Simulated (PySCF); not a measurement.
Intended: HO$_{3}$W (SMILES [O]=[W](=[O])[OH]), doublet, geometry from GFN2-xTB (such geometries of metal compounds can be far from the true shape) (the multiplicity is a formal guess) (core potentials on W), CAMB3LYP/def2-SVP run with PySCF.

The PySCF input:
```python
from pyscf import gto, scf, dft

mol = gto.Mole()
mol.atom = '''
    W     0.014871   -0.016934    0.012777
    O     1.583861   -0.415875   -0.488902
    O    -0.504889   -0.812785    1.416001
    O    -1.019602    1.161054   -0.876086
    H    -1.575376    1.793932   -1.353631
'''
mol.basis = 'def2-svp'
mol.ecp = {'W': 'def2-svp'}
mol.charge = 0
mol.spin = 1
mol.verbose = 4
mol.build()

mf = dft.UKS(mol)
mf.xc = 'camb3lyp'
mf.omega = 0.6236
mf.kernel()
```

Output, abridged:

```
PySCF version 2.14.0

[INPUT] verbose = 4
[INPUT] num. atoms = 5
[INPUT] num. electrons = 39
[INPUT] charge = 0
[INPUT] spin (= nelec alpha-beta = 2S) = 1
[INPUT] symmetry False subgroup None
[INPUT] Mole.unit = angstrom
[INPUT] Symbol           X                Y                Z      unit          X                Y                Z       unit  Magmom
[INPUT]  1 W      0.014871000000  -0.016934000000   0.012777000000 AA    0.028102117198  -0.032000622193   0.024145030694 Bohr   0.0
[INPUT]  2 O      1.583861000000  -0.415875000000  -0.488902000000 AA    2.993063509380  -0.785889852053  -0.923890881752 Bohr   0.0
[INPUT]  3 O     -0.504889000000  -0.812785000000   1.416001000000 AA   -0.954101933306  -1.535941048155   2.675854082110 Bohr   0.0
[INPUT]  4 O     -1.019602000000   1.161054000000  -0.876086000000 AA   -1.926768536059   2.194074075831  -1.655562601566 Bohr   0.0
[INPUT]  5 H     -1.575376000000   1.793932000000  -1.353631000000 AA   -2.977029183213   3.390040166093  -2.557991863721 Bohr   0.0

nuclear repulsion = 145.953492846211
number of shells = 33
number of NR pGTOs = 136
number of NR cGTOs = 79
basis = def2-svp
ecp = {'W': 'def2-svp'}

******** <class 'pyscf.dft.uks.UKS'> ********
method = UKS
initial guess = minao
damping factor = 0
level_shift factor = 0
DIIS = <class 'pyscf.scf.diis.CDIIS'>
diis_start_cycle = 1
diis_space = 8
diis_damp = 0
SCF conv_tol = 1e-09
SCF conv_tol_grad = None
SCF max_cycles = 50
direct_scf = True
direct_scf_tol = 1e-13
number electrons alpha = 20  beta = 19
XC library pyscf.dft.libxc version 7.1.2
    S. Lehtola, C. Steigemann, M. J. T. Oliveira, and M. A. L. Marques,  SoftwareX 7, 1–5 (2018)
XC functionals = camb3lyp
    T. Yanai, D. P. Tew, and N. C. Handy,  Chem. Phys. Lett. 393, 51 (2004)
radial grids:
    Treutler-Ahlrichs [JCP 102, 346 (1995); DOI:10.1063/1.469408] (M4) radial grids

becke partition: Becke, JCP 88, 2547 (1988); DOI:10.1063/1.454033
pruning grids: <function nwchem_prune>
grids dens level: 3
symmetrized grids: False
atomic radii adjust function: <function treutler_atomic_radii_adjust>
small_rho_cutoff = 0
Set gradient conv threshold to 3.16228e-05
tot grids = 76368
init E= -280.398673312247

cycle= 1 E= -292.655426663587  delta_E= -12.3  |g|= 1.09  |ddm|= 5.17
cycle= 2 E= -290.711076469969  delta_E= 1.94  |g|= 2.47  |ddm|=  2.3
cycle= 3 E= -293.063835972497  delta_E= -2.35  |g|= 0.31  |ddm|= 1.76
cycle= 4 E= -293.096876235161  delta_E= -0.033  |g|= 0.121  |ddm|= 0.311
cycle= 5 E= -293.102118093872  delta_E= -0.00524  |g|= 0.0287  |ddm|= 0.0976
cycle= 6 E= -293.10260492532  delta_E= -0.000487  |g|= 0.0059  |ddm|= 0.0369
cycle= 7 E= -293.102707824277  delta_E= -0.000103  |g|= 0.00304  |ddm|= 0.02
cycle= 8 E= -293.102748720196  delta_E= -4.09e-05  |g|= 0.00153  |ddm|= 0.0143
cycle= 9 E= -293.102758472716  delta_E= -9.75e-06  |g|= 0.000775  |ddm|= 0.00701
cycle= 10 E= -293.102761310819  delta_E= -2.84e-06  |g|= 0.000358  |ddm|= 0.00356
cycle= 11 E= -293.102761998363  delta_E= -6.88e-07  |g|= 0.000141  |ddm|= 0.00222
cycle= 12 E= -293.102762019531  delta_E= -2.12e-08  |g|= 0.000198  |ddm|= 0.000407
cycle= 13 E= -293.102762040685  delta_E= -2.12e-08  |g|= 3.48e-05  |ddm|= 0.000239
cycle= 14 E= -293.102762041877  delta_E= -1.19e-09  |g|= 2.43e-05  |ddm|= 6.92e-05
cycle= 15 E= -293.102762042385  delta_E= -5.08e-10  |g|= 4.16e-06  |ddm|= 4.53e-05
Extra cycle  E= -293.102762042407  delta_E= -2.2e-11  |g|= 3.96e-06  |ddm|= 1.12e-05
converged SCF energy = -293.102762042407  <S^2> = 0.75724054  2S+1 = 2.0072275
```

**Question.** Find the mistake and give the fix.

**Answer.** Omega was given in inverse ångström, but PySCF reads inverse bohr. The run ends without an error, but with the wrong result: -293.10276 Eh against -293.15541 Eh for the correct input (33.04 kcal/mol). Mend: drop the line or give bohr^-1.
```diff
 mf.xc = 'camb3lyp'
-mf.omega = 0.6236
 mf.kernel()
```
